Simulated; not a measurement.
Species: Ga IV. Configuration: [Ar] 3d10.

Method: Dirac Kohn-Sham, BLYP, spin-unpolarised, spherical densities, finite nucleus; Fermi nuclear charge, rms radius 3.9973 fm; computed with a radial shooting solver on a logarithmic mesh with Libxc functionals.

Energy parts (hartree):
| part | energy |
|---|---|
| total | -1942.24895 |
| kinetic | 1980.92247 |
| electron-nucleus | -4651.36548 |
| Hartree | 803.35430 |
| exchange-correlation | -75.16024 |

Orbitals (lengths in bohr, moments of r in powers of bohr; r(90%) holds 90 % of the orbital's charge):
orbital  occ.  eigenvalue (hartree)  r(90%)
1s1/2       2             -377.1936  0.0868
2s1/2       2             -47.61145   0.337
2p1/2       2             -42.30090   0.308
2p3/2       4             -41.28340   0.313
3s1/2       2              -6.67018   0.977
3p1/2       2              -4.95354    1.04
3p3/2       4              -4.81998    1.05
3d3/2       4              -1.93868    1.34
3d5/2       6              -1.92134    1.35
4s1/2       0              -1.35900    2.88
4p1/2       0              -1.02508    3.34
4p3/2       0              -1.01370    3.37

The highest occupied level is 3d5/2 at -52.282 eV. The density falls to 0.001 e/bohr^3 at r = 2.59 bohr. For comparison, the ionisation energy in NIST's Atomic Spectra Database is 63.24 eV (measured). In exact Kohn-Sham theory the highest level is minus the ionisation energy, but local and semilocal functionals leave it too shallow, through self-interaction and a potential that decays too fast; potentials with the right tail come closer. Summed over all electrons, <r^2> = 12.61 bohr^2, which gives a Langevin (diamagnetic) susceptibility term of -9.99 x 10^-6 cm^3/mol. The electron density at the nucleus is 2.823e+04 e/bohr^3.

The calculation behind this took 0.1 s on one thread (processor not recorded).
